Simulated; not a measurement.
An input meant for (Me2Al-mu-NCS)2 (C₆H₁₂Al₂N₂S₂) (charge 0, singlet).

```yaml
crystal:
  periodic: [false, false, false]
  atoms:
    - {symbol: Al, position_ang: [0.040621, 1.262891, -0.776562]}
    - {symbol: C, position_ang: [-0.668473, 1.211042, -2.604558]}
    - {symbol: C, position_ang: [0.796079, 2.817284, 0.151167]}
    - {symbol: N, position_ang: [-1.225970, 0.314976, 0.452589]}
    - {symbol: C, position_ang: [-2.346225, 0.603409, 0.869101]}
    - {symbol: S, position_ang: [-3.780727, 0.972391, 1.402792]}
    - {symbol: Al, position_ang: [-0.036580, -1.265329, 0.773032]}
    - {symbol: C, position_ang: [0.671648, -1.175639, 2.600004]}
    - {symbol: C, position_ang: [-0.791634, -2.838218, -0.123086]}
    - {symbol: N, position_ang: [1.220773, -0.327487, -0.472930]}
    - {symbol: C, position_ang: [2.333087, -0.624614, -0.904116]}
    - {symbol: S, position_ang: [3.757519, -1.004969, -1.456602]}
    - {symbol: H, position_ang: [-1.512422, 1.922358, -2.731806]}
    - {symbol: H, position_ang: [0.108544, 1.495662, -3.345923]}
    - {symbol: H, position_ang: [-1.038728, 0.202301, -2.880919]}
    - {symbol: H, position_ang: [1.679630, 3.218965, -0.389507]}
    - {symbol: H, position_ang: [0.057922, 3.644480, 0.223816]}
    - {symbol: H, position_ang: [1.121270, 2.569784, 1.182730]}
    - {symbol: H, position_ang: [1.522380, -1.878730, 2.737834]}
    - {symbol: H, position_ang: [1.034758, -0.158114, 2.857174]}
    - {symbol: H, position_ang: [-0.102406, -1.453255, 3.348970]}
    - {symbol: H, position_ang: [-1.667541, -3.238878, 0.430797]}
    - {symbol: H, position_ang: [-1.126668, -2.610210, -1.155983]}
    - {symbol: H, position_ang: [-0.046839, -3.660119, -0.188013]}
basis:
  gaussian: {orbitals: 6-31G, nuclear_model: gaussian}
magnetization: {spin_polarized: true, initial_magnetization: 6}
hamiltonian: {xc: {name: wPBEh}}
scf: {omitted_lower_state_checks: [starts]}
output: {forces: true}
```

```sh
$ dft run in.yaml --threads 2 --pin off --events-out ev --progress --plain --max-ram 32768MiB --backend cuda --devices 0, --max-vram 18GiB
```

Output, abridged:

```
Functional definition: wPBEh
1966 factors; integrals over basis functions are off by at most 1.8e-4 eV
216 factors; integrals over basis functions are off by at most 2.1e-7 eV
mean field evaluation 1: about -44193.8509 eV, gradient 7.5e1 eV
mean field evaluation 2: about -44078.9700 eV, gradient 1.4e2 eV
mean field evaluation 4: about -44204.3534 eV, gradient 3.8e1 eV
mean field evaluation 8: about -44222.9768 eV, gradient 6.6e0 eV
mean field evaluation 16: about -44224.1203 eV, gradient 1.4e-1 eV
mean field evaluation 32: about -44224.1213 eV, gradient 9.3e-5 eV
mean field -44224.12128729 eV, -1625.2064811218 hartree, gradient 1.5e-6 eV, S^2 12.026043; 0 other end points of the search recorded, 0 dependent functions left out
reference -44224.12134452 eV, -1625.2064832251 hartree; 63, 57 occupied and 85, 91 virtual orbitals, 1966 factors
Total energy: -44224.12134452 eV, -1625.2064832251 hartree
Atom 0 at     0.040621     1.262891    -0.776562 Å, force     0.056557    -0.652198     0.342611 eV/Å
Atom 1 at    -0.668473     1.211042    -2.604558 Å, force    -0.428426     0.100605    -1.046575 eV/Å
Atom 2 at     0.796079     2.817284     0.151167 Å, force     0.371890     0.973685     0.454733 eV/Å
Atom 3 at    -1.225970     0.314976     0.452589 Å, force    10.062578    -2.594165    -3.740491 eV/Å
Atom 4 at    -2.346225     0.603409     0.869101 Å, force    -3.958221     1.025653     1.470727 eV/Å
Atom 5 at    -3.780727     0.972391     1.402792 Å, force    -5.964397     1.532796     2.219034 eV/Å
Atom 6 at    -0.036580    -1.265329     0.773032 Å, force     0.094649     0.597047    -0.424111 eV/Å
Atom 7 at     0.671648    -1.175639     2.600004 Å, force     0.348361    -0.057932     1.114487 eV/Å
Atom 8 at    -0.791634    -2.838218    -0.123086 Å, force    -0.460235    -0.959408    -0.398024 eV/Å
Atom 9 at     1.220773    -0.327487    -0.472930 Å, force    -4.175358     1.121562     1.621731 eV/Å
Atom 10 at     2.333087    -0.624614    -0.904116 Å, force    -0.368612     0.096921     0.147364 eV/Å
Atom 11 at     3.757519    -1.004969    -1.456602 Å, force     4.377776    -1.168994    -1.698998 eV/Å
Atom 12 at    -1.512422     1.922358    -2.731806 Å, force     0.309443    -0.275554     0.113996 eV/Å
Atom 13 at     0.108544     1.495662    -3.345923 Å, force    -0.213080    -0.106635     0.336582 eV/Å
Atom 14 at    -1.038728     0.202301    -2.880919 Å, force     0.174552     0.397649     0.208984 eV/Å
Atom 15 at     1.679630     3.218965    -0.389507 Å, force    -0.318733    -0.221463     0.137048 eV/Å
Atom 16 at     0.057922     3.644480     0.223816 Å, force     0.231662    -0.361544    -0.032950 eV/Å
Atom 17 at     1.121270     2.569784     1.182730 Å, force    -0.174868     0.015852    -0.448738 eV/Å
Atom 18 at     1.522380    -1.878730     2.737834 Å, force    -0.333463     0.262050    -0.146380 eV/Å
Atom 19 at     1.034758    -0.158114     2.857174 Å, force    -0.196245    -0.429708    -0.198749 eV/Å
Atom 20 at    -0.102406    -1.453255     3.348970 Å, force     0.275959     0.134629    -0.353585 eV/Å
Atom 21 at    -1.667541    -3.238878     0.430797 Å, force     0.325177     0.214689    -0.186179 eV/Å
Atom 22 at    -1.126668    -2.610210    -1.155983 Å, force     0.163557    -0.002452     0.454614 eV/Å
Atom 23 at    -0.046839    -3.660119    -0.188013 Å, force    -0.200522     0.356915     0.052868 eV/Å
Dipole moment:    -0.136538     0.036811     0.053589 e Å
Checks for a lower state left out: starts
```

Problem. Something in this input is off. What?

Solution. The spin is set far too high (6 unpaired electrons typed, 0 in the singlet as meant). The run converged. The result belongs to that input, not to the species as meant.

Cost: the calculation behind this (24 atoms in its input) needed 13 s of wall time on one NVIDIA H100 GPU, with 2 threads of AMD EPYC 7R13. The host and GPU were shared, so the time is rough. The program was a development build.
